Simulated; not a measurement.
Values are calculated unless marked as measured or tabulated.
No19+, configuration [Hg] 5f3 (the NIST ground configuration). Code: a radial shooting solver on a logarithmic mesh with Libxc functionals. Model: scalar-relativistic Kohn-Sham, PBE, spin-unpolarised, spherical densities, point nucleus.

Normalised radial functions P(r) = r R(r), r in bohr:

```
   r/bohr * 5p (the largest magnitude, 1.57, reaches the edge; | marks zero)
 0.001967                             *
 0.002254                             |*
 0.002603                             |*
 0.002982                             |*
 0.003417                             |*
 0.003946                             |*
 0.004521                             | *
 0.005179                             | *
 0.005981                             | *
 0.006853                             |  *
 0.007851                             |  *
 0.009067                             |   *
  0.01039                             |    *
   0.0119                             |    *
  0.01374                             |     *
  0.01575                             |      *
  0.01804                             |      *
  0.02083                             |       *
  0.02387                             |       *
  0.02735                             |       *
  0.03158                             |       *
  0.03618                             |     *
  0.04146                             |    *
   0.0475                             | *
  0.05485                            *|
  0.06284                        *    |
    0.072                     *       |
  0.08315                  *          |
  0.09526                  *          |
   0.1091                   *         |
    0.126                      *      |
   0.1444                            *|
   0.1654                             |    *
   0.1911                             |           *
   0.2189                             |               *
   0.2508                             |               *
   0.2896                             |          *
   0.3318                             |  *
   0.3802                      *      |
   0.4391           *                 |
    0.503     *                       |
   0.5763  *                          |
   0.6656    *                        |
   0.7625         *                   |
   0.8736               *             |
    1.001                    *        |
    1.156                         *   |
    1.324                           * |
    1.517                            *|
    1.752                             *
    2.007                             *
      2.3                             *
    2.656                             *
    3.043                             *
```

5p: eigenvalue -710.47 eV, 3 radial nodes at r = 0.0519, 0.148, 0.345 bohr, <r> = 0.604 bohr, 90 % of the charge inside 0.852 bohr.

The calculation behind this took 0.18 s of wall time on one thread (processor not recorded).
